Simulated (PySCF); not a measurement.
Match each property card to its molecule.

Structures:
1. `[H]/N=C(/C)CC(=C)F`
2. `c1[nH]c(F)pc1C`
3. `O=C(Cl)C#CC(=O)Cl`
4. `C=CC(=C)C1CCC1`

Card P (geometry GFN2-xTB):
* Rotational constants A, B, C: 4.905, 1.756, 1.303 GHz
* Static isotropic polarisability (CAM-B3LYP/def2-SVPD): 76.7 au
* Point group: Cs
* Dipole moment (CAM-B3LYP/def2-SVPD): 3.30 D
* HOMO energy (CAM-B3LYP/def2-SVPD): -7.57 eV

Card Q (geometry GFN2-xTB):
- Rotational constants A, B, C: 4.192, 1.945, 1.523 GHz
- Static isotropic polarisability (CAM-B3LYP/def2-SVPD): 68.3 au
- Lowest triplet excitation (Tamm–Dancoff) (TDA CAM-B3LYP/def2-SVPD): 4.30 eV
- Lowest singlet excitation (TDDFT CAM-B3LYP/def2-SVPD): 5.26 eV (236 nm, f = 0.003)
- Point group: C1
- Dipole moment (CAM-B3LYP/def2-SVPD): 2.14 D

Card R (geometry GFN2-xTB):
- Rotational constants A, B, C: 3.340, 1.619, 1.177 GHz
- Static isotropic polarisability (PBE0/def2-SVPD): 94.4 au
- Lowest triplet excitation (Tamm–Dancoff) (TDA PBE0/def2-SVPD): 3.26 eV
- Point group: C1
- HOMO energy (PBE0/def2-SVPD): -6.70 eV
- Strongest line among the 6 lowest singlet transitions (TDDFT PBE0/def2-SVPD): S1 at 5.74 eV (216 nm, f = 0.464)
- Lowest singlet excitation (TDDFT PBE0/def2-SVPD): 5.74 eV (216 nm, f = 0.464)

Card S (geometry GFN2-xTB):
- Rotational constants A, B, C: 3.006, 0.552, 0.546 GHz
- Static isotropic polarisability (PBE0/def2-SVPD): 87.7 au
- Dipole moment (PBE0/def2-SVPD): 0.89 D
- Lowest triplet excitation (Tamm–Dancoff) (TDA PBE0/def2-SVPD): 3.95 eV
- Point group: C2
- HOMO energy (PBE0/def2-SVPD): -9.51 eV

Each SMILES stands for a single optimised conformer of the isolated species, non-relativistic unless stated. Electronic properties by PySCF.

**Question.** Which card belongs to which structure?

**Answer.** P = 2, Q = 1, R = 4, S = 3. What ties each card to its structure:
- 1 (card Q), C5H8FN, monoisotopic mass 101.1 u, 7 heavy atoms: an asymmetric top with C = 1.523 GHz, the highest such constant on the cards; polarisability 68.3 au for 54 electrons; dipole 2.14 D.
- 2 (card P), C4H5FNP, monoisotopic mass 117.0 u, 7 heavy atoms: point group Cs; an asymmetric top with C = 1.303 GHz; polarisability 76.7 au for 60 electrons; dipole 3.30 D.
- 3 (card S), C4Cl2O2, monoisotopic mass 149.9 u, 8 heavy atoms: point group C2; an asymmetric top with C = 0.546 GHz, the lowest such constant on the cards; polarisability 87.7 au for 74 electrons; dipole 0.89 D.
- 4 (card R), C8H12, monoisotopic mass 108.1 u, 8 heavy atoms: an asymmetric top with C = 1.177 GHz; polarisability 94.4 au for 60 electrons.

Wall time of the runs: TDDFT CAM-B3LYP/def2-SVPD (2 runs, 12 to 15 atoms), 32 to 44 s each; TDDFT PBE0/def2-SVPD (2 runs, 8 to 20 atoms), 25 to 60 s each. They ran on one thread of Arm Neoverse V2 or Intel Xeon Platinum 8488C (where recorded). This isn't a like-for-like benchmark. Some hosts were shared with other jobs.
